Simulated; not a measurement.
Program: an electronic-structure code. Geometries: PBE0-D4/def2-TZVP. ΔE: electronic, gas phase. CCSD(T)/CBS is the MP2 limit (def2-TZVPP, def2-QZVPP) plus CCSD(T) − MP2 in def2-TZVPP, frozen cores. DFT in def2-TZVPP. def2 core potentials past Kr. For In outer-core shells are correlated without core-valence functions, which leaves a few kJ/mol of doubt a bond. One conformer a species, not always the lowest.

Consider the ligand exchange at the Si–O bond: `[CH3][In]([NH2])[O][SiH3]` + `[SiH3]C1=CN1` → `[SiH3]C1=CN1[SiH3]` + `[CH3][In]([NH2])[OH]`.

`[CH3][In]([NH2])[O][SiH3]`:

Z-matrix (Å, degrees):
```
C
In 1 2.121
H 1 1.089 2 111.4
H 1 1.090 2 108.6 3 -120.9
H 1 1.090 2 109.0 3 120.9
N 2 2.006 1 137.1 3 -0.6
O 2 2.004 1 114.6 3 172.0
H 6 1.008 2 120.4 1 -28.7
H 6 1.010 2 116.9 1 -166.8
Si 7 1.617 2 136.8 1 179.1
H 10 1.492 7 111.6 2 110.5
H 10 1.491 7 111.0 2 -129.2
H 10 1.499 7 112.0 2 -9.5
```

`[SiH3]C1=CN1`:

```xyz
9

Si    0.327    0.376   -1.401
C    -0.015   -0.199    0.300
C    -0.146   -0.976    1.309
N    -0.132    0.420    1.725
H    -0.815    1.198   -1.877
H     0.500   -0.806   -2.282
H     1.555    1.209   -1.402
H    -0.173   -1.946    1.775
H    -1.101    0.723    1.852
```

`[SiH3]C1=CN1[SiH3]`:

Cartesian coordinates in Å:
```
Si -0.277 2.158 -0.299
C -0.381 0.388 -0.723
C -0.675 -0.741 -1.254
N 0.564 -0.909 -0.576
Si 0.671 -1.686 0.986
H 0.971 2.733 -0.861
H -1.467 2.839 -0.867
H -0.255 2.310 1.177
H -1.318 -1.351 -1.868
H 1.859 -1.140 1.686
H -0.544 -1.453 1.825
H 0.851 -3.147 0.773
```

`[CH3][In]([NH2])[OH]`:

Cartesian coordinates in Å:
```
C -1.713 0.354 0.780
In 0.174 0.145 -0.182
N 1.442 -1.427 -0.255
O 0.781 1.649 -1.346
H -2.248 1.193 0.337
H -2.300 -0.557 0.666
H -1.568 0.546 1.844
H 2.399 -1.264 -0.532
H 1.421 -2.116 0.482
H 1.612 1.477 -1.793
```

```csv
level,ΔE (kcal/mol)
PBE-D4,17.6
SCS-MP2/def2-TZVPP,21.4
```

(1) What does CCSD(T)/CBS give? (Best estimate.)

Largest T1 diagnostic among the species: 0.015.

## Answers

(1) The program gave: +20.8 kcal/mol. The listed levels differ from it by -3.2, 0.6 kcal/mol.

In def2-TZVPP, CCSD(T) changes the Hartree–Fock value by −3.9 kcal/mol (the triples alone add −1.0 kcal/mol) and MP2 changes it by −4.7 kcal/mol. From PBE to PBE0 (25 % exact exchange), in def2-TZVPP and without D4, ΔE moves by +2.0 kcal/mol.

CCSD(T)/CBS has its own doubt, a few kJ/mol and more with outer-core shells, so smaller differences from it don't rank the levels.

Wall times of runs on species here (9 to 13 atoms): PBE0-D4/def2-TZVPP single point (4 runs), 1.7 to 3.4 s each on 2 to 4 threads, plus one NVIDIA H100 GPU for one of the runs; MP2/def2-QZVPP single point (4 runs), 3.4 to 28 s each on 2 to 4 threads, plus one NVIDIA H100 GPU for one of the runs; PBE0-D4/def2-TZVP relaxation (4 runs), 20 to 45 s each on 2 to 4 threads, plus one NVIDIA H100 GPU for one of the runs; PBE0-D4/def2-TZVP vibrational analysis (3 runs), 72 s to 2.1 min each on 2 to 4 threads, plus one NVIDIA H100 GPU for one of the runs. They ran on various AMD EPYC and Arm Neoverse processors. The hosts and some GPUs were shared with other jobs. The program was a development build.
